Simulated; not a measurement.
Values are calculated unless marked as measured or tabulated.
All-electron atom: the curium ion Cm4+ in [Rn] 5f6. Level of theory: scalar-relativistic Kohn-Sham, PBEsol, spin-polarised, spherical densities, finite nucleus; open shells are filled with parallel spins first (spin-orbit coupling, left out, can overturn this in heavy ions); Fermi nuclear charge, rms radius 5.8153 fm (a radial shooting solver on a logarithmic mesh with Libxc functionals).

Unscreened Slater integrals over Kohn-Sham orbitals (cm^-1). They are taken over the spin-up orbitals.

| integral | value |
|---|---|
| F0(5f,5f) | 174770 |
| F2(5f,5f) | 87846 |
| F4(5f,5f) | 57605 |
| F6(5f,5f) | 42368 |
| F0(5f,6p) | 139740 |
| F2(5f,6p) | 62623 |
| G2(5f,6p) | 40124 |
| G4(5f,6p) | 30076 |
| F0(5f,6s) | 158860 |
| G3(5f,6s) | 49939 |
| F0(5f,5d) | 201450 |
| F2(5f,5d) | 97071 |
| F4(5f,5d) | 62945 |
| G1(5f,5d) | 116170 |
| G3(5f,5d) | 71988 |
| G5(5f,5d) | 51456 |
| F0(6p,6p) | 123930 |
| F2(6p,6p) | 68231 |
| F0(6p,6s) | 134390 |
| G1(6p,6s) | 84046 |
| F0(6p,5d) | 150340 |
| F2(6p,5d) | 51170 |
| G1(6p,5d) | 14876 |
| G3(6p,5d) | 14370 |
| F0(6s,6s) | 149660 |
| F0(6s,5d) | 175560 |
| G2(6s,5d) | 30486 |
| F0(5d,5d) | 245530 |
| F2(5d,5d) | 130100 |
| F4(5d,5d) | 88786 |

Derived for the open shells (J is the average intra-shell exchange parameter used in DFT+U). 5f: F4/F2 = 0.656, F6/F2 = 0.482, J = (286 F2 + 195 F4 + 250 F6)/6435 = 7296 cm^-1.

The calculation behind this took 0.33 s on one thread (processor not recorded).
